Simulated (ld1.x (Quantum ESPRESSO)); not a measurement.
**PW91 RRKJ dataset for fermium (Fm), scalar-relativistic all-electron reference.**

ld1.x (Quantum ESPRESSO) 7.5 was run on this input:

```
&input
   title='Fm', zed=100., rel=1, dft='PW91', iswitch=3,
   config='[Rn] 5f11 6d1 7s2 7p0',
   nld=4, rlderiv=2.40, eminld=-7.0, emaxld=5.0, deld=0.02
 /
 &inputp
   pseudotype=2, tm=.false., lloc=0,
   nlcc=.false.,
   file_pseudopw='Fm.UPF', file_wfcaegen='ae.wfc', file_wfcncgen='nc.wfc', file_beta='beta', file_chi='chi'
 /
4
6P  2  1   6.00   0.00  1.50  1.50  0.0
6D  3  2   1.00   0.00  2.20  2.20  0.0
5F  4  3  11.00   0.00  0.90  0.90  0.0
6S  1  0   2.00   0.00  1.25  1.25  0.0
 &test
   configts(1)='5f11 6s2 6p6 6d1 7s2 7p0'
 /
```

Command:

```bash
ld1.x < Fm.in > Fm.out
```

The program printed (shortened: banner, matrices, multipoles, cross overlaps and the repeated all-electron block are left out):

```
[... start of the log left out ...]
     s(1S/1S) =  1.000000  <r> =   0.0120  <r2> =    0.0002  r(max) =   0.0069
     s(2S/2S) =  1.000000  <r> =   0.0502  <r2> =    0.0030  r(max) =   0.0421
     s(2P/2P) =  1.000000  <r> =   0.0481  <r2> =    0.0028  r(max) =   0.0372
     s(3S/3S) =  1.000000  <r> =   0.1299  <r2> =    0.0194  r(max) =   0.1203
     s(3P/3P) =  1.000000  <r> =   0.1364  <r2> =    0.0216  r(max) =   0.1249
     s(4S/4S) =  1.000000  <r> =   0.2790  <r2> =    0.0878  r(max) =   0.2678
     s(4P/4P) =  1.000000  <r> =   0.3047  <r2> =    0.1054  r(max) =   0.2886
     s(3D/3D) =  1.000000  <r> =   0.1247  <r2> =    0.0181  r(max) =   0.1023
     s(5S/5S) =  1.000000  <r> =   0.5658  <r2> =    0.3578  r(max) =   0.5392
     s(5P/5P) =  1.000000  <r> =   0.6428  <r2> =    0.4636  r(max) =   0.6110
     s(4D/4D) =  1.000000  <r> =   0.3149  <r2> =    0.1139  r(max) =   0.2922
     s(6S/6S) =  1.000000  <r> =   1.2391  <r2> =    1.7162  r(max) =   1.1273
     s(5D/5D) =  1.000000  <r> =   0.7416  <r2> =    0.6244  r(max) =   0.6753
     s(4F/4F) =  1.000000  <r> =   0.3047  <r2> =    0.1078  r(max) =   0.2484
     s(6P/6P) =  1.000000  <r> =   1.5771  <r2> =    2.8089  r(max) =   1.3769
     s(5F/5F) =  1.000000  <r> =   1.0770  <r2> =    1.4244  r(max) =   0.8145
     s(6D/6D) =  1.000000  <r> =   3.2423  <r2> =   13.2220  r(max) =   2.1594
     s(7S/7S) =  1.000000  <r> =   3.6096  <r2> =   14.8294  r(max) =   3.0263
     s(7P/7P) =  1.000000  <r> =   5.9666  <r2> =   41.3147  r(max) =   4.6289

     ------------------------ End of All-electron run ------------------------

     --------------------- Generating NC pseudopotential ---------------------

      Generating local pot.: lloc=0, matching radius rcloc =   1.2500

      Wfc   6P  rcut= 1.484  Estimated cut-off energy=       79.58 Ry
     l=   1 Node at 0.48182698
      This function has    1 nodes for 0 < r <    1.484

 %%%%%%%%%%%%%%%%%%%%%%%%%%%%%%%%%%%%%%%%%%%%%%%%%%%%%%%%%%%%%%%%%%%%%%%%%%%%%%
     Error in routine compute_phi (1):
     phi has nodes before r_c
 %%%%%%%%%%%%%%%%%%%%%%%%%%%%%%%%%%%%%%%%%%%%%%%%%%%%%%%%%%%%%%%%%%%%%%%%%%%%%%

     stopping ...
```

The run stopped because the RRKJ expansion in Bessel functions gave a pseudo-wave with a node inside its radius.

The run took about 0.23 s on one core of a shared server CPU.
